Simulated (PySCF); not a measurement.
# `[NH+]#[C-]->[Mo](<-[C-]#[O+])(<-[C-]#[O+])(<-[C-]#[O+])(<-[C-]#[O+])<-[C-]#[O+]`, C₆HMoNO₅: shieldings with and without spin–orbit coupling

Bonds: Mo1-C2 2.094 Å, Mo1-C5 2.037 Å, Mo1-C7 2.048 Å, Mo1-C9 2.048 Å, Mo1-C11 2.048 Å, Mo1-C13 2.047 Å, C2-N3 1.173 Å, C5-O6 1.145 Å, C7-O8 1.143 Å, C9-O10 1.143 Å, C11-O12 1.143 Å, C13-O14 1.143 Å. N3 carries H4.

[PySCF 2.14 with density-fitted X2C routines: GIAO shieldings; PBE0/pcSseg-1 (x2c-TZVPall-2c with s functions decontracted on Mo), no solvent, finite nuclei, PBE0-D3(BJ)/def2-SVP geometry]

Equivalent atoms are averaged.

Isotropic shieldings, spin-free X2C:
```
         atoms  σ (ppm)
           Mo1     1344
            O6    -89.5
O8/O10/O12/O14    -88.8
            N3     88.8
            C2      5.1
            C5    -33.9
 C7/C9/C11/C13    -33.6
            H4    26.93
```

Question: Give the shieldings of the two-component calculation and the changes.

Answer: 
```tsv
atoms	place against the nearest atom past Zn	spin change	σ, full (ppm)
Mo1	itself	+449	1793
O6	2 bonds away	+0.8	-88.6
O8/O10/O12/O14	2 bonds away	+0.8	-88.0
N3	2 bonds away	-0.2	88.6
C2	bonded	+5.3	10.4
C5	bonded	+5.0	-28.9
C7/C9/C11/C13	bonded	+4.8	-28.8
H4	3 bonds away	0.00	26.94
```

Spin change: spin–orbit X2C less spin-free X2C; at a heavy nucleus it also holds the spin-dependent field terms, which shield all compounds of the element alike (a few ppm at F already). Among H and C the largest spin change is at C2 (bonded): shielded by 5.3 ppm, so its chemical shift falls against a spin-free estimate.

Question: How much does spin–orbit coupling lower the total energy, and what happens to the HOMO–LUMO gap?

Answer: With screened-nuclear spin–orbit coupling the energy falls by 7.2 eV, nearly all of it in the cores of the heavy atoms; the gap goes from 5.25 to 5.21 eV.

Time and hardware: of two timed runs behind this (inputs of 14 atoms), the shorter took 4 min of wall time and the longer 15 min, on one thread of Arm Neoverse V2. The hosts were shared with other jobs, which can slow a run.
